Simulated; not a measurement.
The numbers below are computed, except where a source is named.
Fm3+, 97 electrons, occupied as [Rn] 5f11 (the NIST ground configuration).

Code: a radial shooting solver on a logarithmic mesh with Libxc functionals. Model: Dirac Kohn-Sham, AM05, spin-unpolarised, spherical densities, finite nucleus; open shells fill j = l - 1/2 first; Fermi nuclear charge, rms radius 5.89 fm (estimated from 0.836 A^(1/3) + 0.57 fm).

Energy parts (Ry):
total: -69727.2004
kinetic: 89709.0202
electron-nucleus: -183848.8403
Hartree: 25500.3598
exchange-correlation: -1087.7402

Orbitals (lengths in bohr, moments of r in powers of bohr; <r^-3> diverges for s and p1/2):
[
 {"orbital": "1s1/2", "occ.": "2", "eigenvalue (Ry)": "-10442.11", "<r^-3>": "-", "<r^4>": "1.244e-07", "<r^2>": "0.0002054"},
 {"orbital": "2s1/2", "occ.": "2", "eigenvalue (Ry)": "-2016.792", "<r^-3>": "-", "<r^4>": "0.00001611", "<r^2>": "0.002980"},
 {"orbital": "2p1/2", "occ.": "2", "eigenvalue (Ry)": "-1953.935", "<r^-3>": "-", "<r^4>": "8.916e-06", "<r^2>": "0.002006"},
 {"orbital": "2p3/2", "occ.": "4", "eigenvalue (Ry)": "-1524.758", "<r^-3>": "48020", "<r^4>": "0.00001969", "<r^2>": "0.003161"},
 {"orbital": "3s1/2", "occ.": "2", "eigenvalue (Ry)": "-523.8179", "<r^-3>": "-", "<r^4>": "0.0005723", "<r^2>": "0.01936"},
 {"orbital": "3p1/2", "occ.": "2", "eigenvalue (Ry)": "-494.3154", "<r^-3>": "-", "<r^4>": "0.0004756", "<r^2>": "0.01720"},
 {"orbital": "3p3/2", "occ.": "4", "eigenvalue (Ry)": "-393.2970", "<r^-3>": "12360", "<r^4>": "0.0008445", "<r^2>": "0.02322"},
 {"orbital": "3d3/2", "occ.": "4", "eigenvalue (Ry)": "-346.6515", "<r^-3>": "2220", "<r^4>": "0.0005223", "<r^2>": "0.01723"},
 {"orbital": "3d5/2", "occ.": "6", "eigenvalue (Ry)": "-327.2233", "<r^-3>": "1619", "<r^4>": "0.0006117", "<r^2>": "0.01880"},
 {"orbital": "4s1/2", "occ.": "2", "eigenvalue (Ry)": "-141.1556", "<r^-3>": "-", "<r^4>": "0.01115", "<r^2>": "0.08828"},
 {"orbital": "4p1/2", "occ.": "2", "eigenvalue (Ry)": "-127.3732", "<r^-3>": "-", "<r^4>": "0.01107", "<r^2>": "0.08696"},
 {"orbital": "4p3/2", "occ.": "4", "eigenvalue (Ry)": "-99.93211", "<r^-3>": "3414", "<r^4>": "0.01843", "<r^2>": "0.1127"},
 {"orbital": "4d3/2", "occ.": "4", "eigenvalue (Ry)": "-78.10098", "<r^-3>": "586.5", "<r^4>": "0.01840", "<r^2>": "0.1096"},
 {"orbital": "4d5/2", "occ.": "6", "eigenvalue (Ry)": "-73.22672", "<r^-3>": "414.8", "<r^4>": "0.02103", "<r^2>": "0.1175"},
 {"orbital": "4f5/2", "occ.": "6", "eigenvalue (Ry)": "-44.43105", "<r^-3>": "107.6", "<r^4>": "0.01955", "<r^2>": "0.1062"},
 {"orbital": "4f7/2", "occ.": "8", "eigenvalue (Ry)": "-43.07678", "<r^-3>": "99.51", "<r^4>": "0.02082", "<r^2>": "0.1098"},
 {"orbital": "5s1/2", "occ.": "2", "eigenvalue (Ry)": "-34.10184", "<r^-3>": "-", "<r^4>": "0.1811", "<r^2>": "0.3601"},
 {"orbital": "5p1/2", "occ.": "2", "eigenvalue (Ry)": "-28.38289", "<r^-3>": "-", "<r^4>": "0.2084", "<r^2>": "0.3831"},
 {"orbital": "5p3/2", "occ.": "4", "eigenvalue (Ry)": "-21.23732", "<r^-3>": "883.2", "<r^4>": "0.3523", "<r^2>": "0.4974"},
 {"orbital": "5d3/2", "occ.": "4", "eigenvalue (Ry)": "-12.84885", "<r^-3>": "130.2", "<r^4>": "0.5408", "<r^2>": "0.6004"},
 {"orbital": "5d5/2", "occ.": "6", "eigenvalue (Ry)": "-11.79044", "<r^-3>": "90.18", "<r^4>": "0.6304", "<r^2>": "0.6474"},
 {"orbital": "5f5/2", "occ.": "6", "eigenvalue (Ry)": "-2.61569", "<r^-3>": "12.82", "<r^4>": "3.543", "<r^2>": "1.329"},
 {"orbital": "5f7/2", "occ.": "5", "eigenvalue (Ry)": "-2.46246", "<r^-3>": "11.48", "<r^4>": "4.071", "<r^2>": "1.416"},
 {"orbital": "6s1/2", "occ.": "2", "eigenvalue (Ry)": "-6.52506", "<r^-3>": "-", "<r^4>": "4.252", "<r^2>": "1.723"},
 {"orbital": "6p1/2", "occ.": "2", "eigenvalue (Ry)": "-4.79179", "<r^-3>": "-", "<r^4>": "6.570", "<r^2>": "2.111"},
 {"orbital": "6p3/2", "occ.": "4", "eigenvalue (Ry)": "-3.63363", "<r^-3>": "134.4", "<r^4>": "12.77", "<r^2>": "2.938"}
]

The highest occupied level is 5f7/2 at -33.503 eV. The density falls to 0.001 e/bohr^3 at r = 3.32 bohr. For comparison, the ionisation energy in NIST's Atomic Spectra Database is 39.3 eV (semi-empirical). In exact Kohn-Sham theory the highest level is minus the ionisation energy, but local and semilocal functionals leave it too shallow, through self-interaction and a potential that decays too fast; potentials with the right tail come closer. Summed over all electrons, <r^2> = 48.07 bohr^2, which gives a Langevin (diamagnetic) susceptibility term of -38.1 x 10^-6 cm^3/mol. The electron density at the nucleus is 1.214e+07 e/bohr^3.

Beside tabulated values, note that spin-unpolarised runs miss the spin-polarisation part of the exchange energy of open shells.

The run behind this took 0.26 s (wall time) on one thread (processor not recorded).
